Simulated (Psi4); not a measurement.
platinum atom (Pt), triplet (core potentials on Pt).

Psi4 was given this input:
```
memory 2 GB

molecule mol {
0 3
Pt    0.000000    0.000000    0.000000
}

set {
  basis def2-svp
  reference uks
}

energy('b97m-v')
print_variables()
```

Question: Give the number of basis functions at the level B97M-V/def2-SVP run with Psi4.

Answer: 32

Question: Give the <S^2> at the level B97M-V/def2-SVP.

Answer: 2.001

Question: Give the total energy at the level B97M-V/def2-SVP.

Answer: -119.2387 Eh

Question: Predict the dipole moment from B97M-V/def2-SVP.

Answer: 0.00 D

These values belong to the state on which the SCF converged, which isn't shown to be the lowest.
